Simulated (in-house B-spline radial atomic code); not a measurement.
Successive ionisation energies of americium; each step leads to the configuration of the next row (after the last: [Kr] 4d4). Dirac energy differences include first-order Breit, QED and recoil terms. NIST's values go from ground level to ground level; the uncertainty of those that are theory runs from under 0.1 % in few-electron ions to several per cent in heavy many-electron ones. Computed with a radial B-spline atomic code at the basis-set limit: Dirac-Hartree-Fock, average of the configuration, finite nuclei.

| ion | configuration | ionisation energy (eV) | tabulated value (eV) | tabulated kind | computed minus tabulated (eV) | highest orbital | largest mean radius (bohr) |
| --- | --- | --- | --- | --- | --- | --- | --- |
| Am46+ | [Kr] 4d10 4f3 | 2321.1 | 2320 | tabulated theory | 1 | 4f7/2 | 0.31509 |
| Am47+ | [Kr] 4d10 4f2 | 2400.6 | 2410 | tabulated theory | -9 | 4f7/2 | 0.31356 |
| Am48+ | [Kr] 4d10 4f1 | 2481.0 | 2480 | tabulated theory | 1 | 4f7/2 | 0.31204 |
| Am49+ | [Kr] 4d10 | 2900.5 | 2874 | tabulated theory | 26 | 4d5/2 | 0.31052 |
| Am50+ | [Kr] 4d9 | ? | ? | tabulated theory | ? | ? | ? |
| Am51+ | [Kr] 4d8 | 3051.1 | 3021 | tabulated theory | 30 | 4d5/2 | 0.30794 |
| Am52+ | [Kr] 4d7 | 3127.4 | 3101 | tabulated theory | 26 | 4d5/2 | 0.30667 |
| Am53+ | [Kr] 4d6 | ? | ? | tabulated theory | ? | ? | ? |
| Am54+ | [Kr] 4d5 | 3281.8 | 3251 | tabulated theory | 31 | 4d5/2 | 0.30414 |

(1) Fill in the row of Am50+.

(2) Fill in the row of Am53+.

Where a p, d or f electron is removed, the computed value is a mean over both j, so part of the spin-orbit splitting enters the gap to the tabulated one, beside averaging over terms, missing correlation and the tabulated value's own uncertainty.

## Answers

(1) ionisation energy (eV): 2975.5; tabulated value (eV): 2946; computed minus tabulated (eV): 29; highest orbital: 4d5/2; largest mean radius (bohr): 0.30922.

(2) ionisation energy (eV): 3204.3; tabulated value (eV): 3178; computed minus tabulated (eV): 26; highest orbital: 4d5/2; largest mean radius (bohr): 0.3054.

Run times: 10 timed runs behind this took 0.43 to 1.1 s of wall time each (median 0.71 s), on one thread (processor not recorded).
